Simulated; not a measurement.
Nudged elastic band run: AlF2H3O

input.yaml

```yaml
crystal:
  periodic: [false, false, false]
  atoms:
    - { symbol: Al, position_ang: [-0.052513, -0.070122, 0.260716] }
    - { symbol: O, position_ang: [-0.054821, -0.528816, 1.895055] }
    - { symbol: H, position_ang: [-0.885054, -0.74111, 2.331444] }
    - { symbol: F, position_ang: [1.368657, 0.010881, -0.55959] }
    - { symbol: F, position_ang: [-1.454921, 0.079412, -0.590535] }
    - { symbol: H, position_ang: [0.252079, 2.159266, 0.498834] }
    - { symbol: H, position_ang: [0.065072, 1.93779, 1.189978] }
basis:
  gaussian: { orbitals: "6-31G*" }
hamiltonian:
  xc: pbe0
neb:
  order_check: false
  images: 9
  f_tol: 0.05
  max_iterations: 60
  final_atoms:
    - { symbol: Al, position_ang: [0.08527087, 0.53462384, -0.10015404] }
    - { symbol: O, position_ang: [-0.02494854, 0.12777256, 1.85289917] }
    - { symbol: H, position_ang: [-0.88062278, -0.33337391, 1.90440253] }
    - { symbol: F, position_ang: [1.39915751, -0.31934459, -0.63834707] }
    - { symbol: F, position_ang: [-1.40211142, -0.20599309, -0.31285181] }
    - { symbol: H, position_ang: [0.15220499, 2.11996068, -0.08278935] }
    - { symbol: H, position_ang: [-0.09045163, 0.9236555, 2.40274257] }
  initial_path:
    images:
      - { positions_ang: [[-0.052513, -0.070122, 0.260716], [-0.054821, -0.528816, 1.895055], [-0.885054, -0.74111, 2.331444], [1.368657, 0.010881, -0.55959], [-1.454921, 0.079412, -0.590535], [0.252079, 2.159266, 0.498834], [0.065072, 1.93779, 1.189978]] }
      - { positions_ang: [[-0.0420069, -0.04972181, 0.20514384], [-0.04308217, -0.43514921, 1.93821366], [-0.8888629, -0.66473779, 2.352544], [1.38732116, 0.02337932, -0.62042993], [-1.4569372, 0.07626301, -0.64420951], [0.21741628, 2.08104394, 0.52809221], [0.06465073, 1.81622353, 1.26654772]] }
      - { positions_ang: [[-0.0315008, -0.02932161, 0.14957169], [-0.03134333, -0.34148242, 1.98137232], [-0.8926718, -0.58836557, 2.37364401], [1.40598533, 0.03587765, -0.68126986], [-1.45895341, 0.07311402, -0.69788403], [0.18275355, 2.00282187, 0.55735042], [0.06422946, 1.69465706, 1.34311745]] }
      - { positions_ang: [[-0.0209947, -0.00892142, 0.09399953], [-0.0196045, -0.24781563, 2.02453098], [-0.8964807, -0.51199336, 2.39474401], [1.42464949, 0.04837597, -0.74210979], [-1.46096961, 0.06996503, -0.75155854], [0.14809083, 1.92459981, 0.58660863], [0.06380819, 1.57309059, 1.41968717]] }
      - { positions_ang: [[-0.0104886, 0.01147877, 0.03842738], [-0.00786567, -0.15414883, 2.06768964], [-0.9002896, -0.43562114, 2.41584402], [1.44331365, 0.0608743, -0.80294973], [-1.46298582, 0.06681603, -0.80523305], [0.11342811, 1.84637775, 0.61586685], [0.06338692, 1.45152412, 1.49625689]] }
      - { positions_ang: [[1.75e-05, 0.03187896, -0.01714478], [0.00387317, -0.06048204, 2.11084831], [-0.9040985, -0.35924893, 2.43694402], [1.46197782, 0.07337262, -0.86378966], [-1.46500202, 0.06366704, -0.85890757], [0.07876539, 1.76815569, 0.64512506], [0.06296565, 1.32995766, 1.57282662]] }
      - { positions_ang: [[0.01706817, 0.13242794, -0.03374663], [-0.00189117, -0.02283112, 2.05925848], [-0.89940336, -0.35407393, 2.33043572], [1.44941376, -0.00517082, -0.81870114], [-1.4524239, 0.00973502, -0.74969641], [0.09345331, 1.83851669, 0.49954218], [0.03228219, 1.24869723, 1.73880981]] }
      - { positions_ang: [[0.03411884, 0.23297691, -0.05034849], [-0.00765551, 0.0148198, 2.00766865], [-0.89470821, -0.34889892, 2.22392742], [1.43684969, -0.08371426, -0.77361262], [-1.43984578, -0.04419701, -0.64048526], [0.10814123, 1.90887768, 0.3539593], [0.00159874, 1.16743679, 1.904793]] }
      - { positions_ang: [[0.05116952, 0.33352589, -0.06695034], [-0.01341985, 0.05247072, 1.95607883], [-0.89001307, -0.34372392, 2.11741912], [1.42428563, -0.16225771, -0.7285241], [-1.42726766, -0.09812903, -0.53127411], [0.12282915, 1.97923868, 0.20837641], [-0.02908472, 1.08617636, 2.07077619]] }
      - { positions_ang: [[0.06822019, 0.43407486, -0.08355219], [-0.0191842, 0.09012164, 1.904489], [-0.88531792, -0.33854891, 2.01091083], [1.41172157, -0.24080115, -0.68343559], [-1.41468954, -0.15206106, -0.42206296], [0.13751707, 2.04959968, 0.06279353], [-0.05976817, 1.00491593, 2.23675938]] }
      - { positions_ang: [[0.08527087, 0.53462384, -0.10015404], [-0.02494854, 0.12777256, 1.85289917], [-0.88062278, -0.33337391, 1.90440253], [1.39915751, -0.31934459, -0.63834707], [-1.40211142, -0.20599309, -0.31285181], [0.15220499, 2.11996068, -0.08278935], [-0.09045163, 0.9236555, 2.40274257]] }
```

Command:

```bash
$ dft run input.yaml --threads 1 --pin off --max-ram 2048MiB --backend cpu --events-out ev --progress --plain --runs-dir out
```

Output, in part (warnings, iteration lines, the closing report on the highest movable image, with atoms numbered from 0):

```
NEB end point (image 0): max|allowed force component| = 1.302e-2 eV/Å (the criterion of neb.relax_end_points is 1.000e-2)
NEB end point (image 10): max|allowed force component| = 2.017e-2 eV/Å (the criterion of neb.relax_end_points is 1.000e-2)
NEB iter   1: max|band force component| = 3.031e0 eV/Å  barrier→ = 1.9201 eV  barrier← = 1.9974 eV  Δτ_max = 0.2000 Å  (260 SCF iters)
NEB iter   2: max|band force component| = 2.307e0 eV/Å  barrier→ = 0.9564 eV  barrier← = 1.0336 eV  Δτ_max = 0.1945 Å  (230 SCF iters)
NEB iter   3: max|band force component| = 2.052e0 eV/Å  barrier→ = 1.0486 eV  barrier← = 1.1258 eV  Δτ_max = 0.0786 Å  (229 SCF iters)
NEB iter   4: max|band force component| = 1.015e0 eV/Å  barrier→ = 0.8915 eV  barrier← = 0.9687 eV  Δτ_max = 0.0567 Å  (214 SCF iters)
NEB iter   5: max|band force component| = 7.610e-1 eV/Å  barrier→ = 0.8197 eV  barrier← = 0.8969 eV  Δτ_max = 0.0355 Å  (210 SCF iters)
NEB iter   6: max|band force component| = 3.370e-1 eV/Å  barrier→ = 0.8271 eV  barrier← = 0.9043 eV  CI = image 5  Δτ_max = 0.0477 Å  (209 SCF iters)
NEB iter   7: max|band force component| = 1.761e-1 eV/Å  barrier→ = 0.8384 eV  barrier← = 0.9156 eV  CI = image 5  Δτ_max = 0.0221 Å  (208 SCF iters)
NEB iter   8: max|band force component| = 1.007e-1 eV/Å  barrier→ = 0.8372 eV  barrier← = 0.9145 eV  CI = image 5  Δτ_max = 0.0140 Å  (209 SCF iters)
NEB iter   9: max|band force component| = 6.609e-2 eV/Å  barrier→ = 0.8364 eV  barrier← = 0.9136 eV  CI = image 5  Δτ_max = 0.0125 Å  (203 SCF iters)
NEB iter  10: max|band force component| = 3.293e-2 eV/Å  barrier→ = 0.8360 eV  barrier← = 0.9132 eV  CI = image 5  Δτ_max = 0.0000 Å  (415 SCF iters)
Total energy: -14119.05639490 eV, -518.8657522724 hartree
Atom 0 at     0.020247     0.266579     0.036641 Å, force     0.010891     0.014102     0.030144 eV/Å
Atom 1 at    -0.002178    -0.029845     1.841878 Å, force    -0.003959    -0.010020     0.004464 eV/Å
Atom 2 at    -0.823630    -0.340306     2.252421 Å, force     0.003488     0.000247     0.007541 eV/Å
Atom 3 at     1.419996    -0.101649    -0.741026 Å, force     0.006045    -0.008613    -0.016430 eV/Å
Atom 4 at    -1.437593    -0.031654    -0.670934 Å, force    -0.014329    -0.007672    -0.021392 eV/Å
Atom 5 at     0.073050     1.875302     0.749527 Å, force     0.000316     0.006346     0.007785 eV/Å
Atom 6 at    -0.011393     1.208874     1.557395 Å, force    -0.002451     0.005609    -0.012112 eV/Å
Dipole moment:    -0.303885     0.093395     0.550589 e Å
```

It converged. A vibrational analysis at the climbing image gives one clearly imaginary mode, 1275i cm⁻¹: a first-order saddle point. The orbitals stay closed-shell, which can raise the energy where a bond breaks towards radicals; this wasn't checked here.

Final band (atoms are numbered from 1 in the order of the input):

```tsv
image	path coordinate (Å)	energy (eV)	H6–H7 (Å)	Al1–H6 (Å)	O2–H7 (Å)
0	0.00	0.00	0.75	2.26	2.57
1	0.27	0.01	0.75	2.27	2.41
2	0.55	0.05	0.75	2.20	2.16
3	0.82	0.20	0.77	2.05	1.87
4	1.10	0.54	0.84	1.89	1.57
5	1.37	0.84	1.05	1.76	1.27
6	1.68	0.50	1.39	1.67	1.05
7	1.98	0.18	1.77	1.61	0.99
8	2.28	0.02	2.14	1.60	0.97
9	2.58	-0.06	2.48	1.59	0.97
10	2.88	-0.08	2.77	1.59	0.97
```

Run time: 3.5 min on 1 thread of Arm Neoverse V1 (shared host), peak memory 0.13 GiB.
